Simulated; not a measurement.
Task: Name a neutral molecule of C, F, N, Se and H with size of the dipole moment (B3LYP/def2-TZVPP) between 2.60 and 2.90 D and LUMO energy (PBE0/def2-TZVPP) between -1.65 and -1.35 eV (PBE0-D4/def2-TZVP geometry).

Result: `FC1([SeH])C=N1` (2.76 D, -1.40 eV). Other molecules can fit too; these were computed, each in one conformer that needn't be the lowest.

B3LYP here is the variant with VWN-RPA as its local correlation; programs differ in this.

Wall-clock time of a run on this molecule: PBE0-D4/def2-TZVP vibrational analysis, 86 s. It ran on 4 threads (processor not recorded). Development build of the program.
